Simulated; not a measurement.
Species: Cf62+. Configuration: [Kr].

All-electron calculation, Dirac Kohn-Sham, PBE, spin-unpolarised, spherical densities, finite nucleus; Fermi nuclear charge, rms radius 5.84 fm (estimated from 0.836 A^(1/3) + 0.57 fm). Program: a radial shooting solver on a logarithmic mesh with Libxc functionals.

Energy parts (eV):
part                       energy
total                  -812688.01
kinetic                1053867.57
electron-nucleus      -1993925.25
Hartree                 137889.22
exchange-correlation    -10519.55

Orbitals (lengths in bohr, moments of r in powers of bohr; r(max) is where P^2 peaks):
orbital  occ.  eigenvalue (eV)    r(max)
1s1/2       2        -138852.3  0.007214
2s1/2       2        -29587.76   0.04396
2p1/2       2        -28763.54   0.03074
2p3/2       4        -23487.76   0.04046
3s1/2       2        -10231.98    0.1237
3p1/2       2        -9861.657    0.1139
3p3/2       4        -8582.705    0.1325
3d3/2       4        -8018.103    0.1011
3d5/2       6        -7764.989    0.1059
4s1/2       2        -4899.073    0.2618
4p1/2       2        -4732.509    0.2556
4p3/2       4        -4295.798    0.2845

The highest occupied level is 4p3/2 at -4295.8 eV. The electron density at the nucleus is 1.028e+07 e/bohr^3. For comparison, the ionisation energy in NIST's Atomic Spectra Database is 4329 eV (theoretical). In exact Kohn-Sham theory the highest level is minus the ionisation energy, but local and semilocal functionals leave it too shallow, through self-interaction and a potential that decays too fast; potentials with the right tail come closer.

Timing: the calculation behind this took 0.07 s of wall time on one thread (processor not recorded).
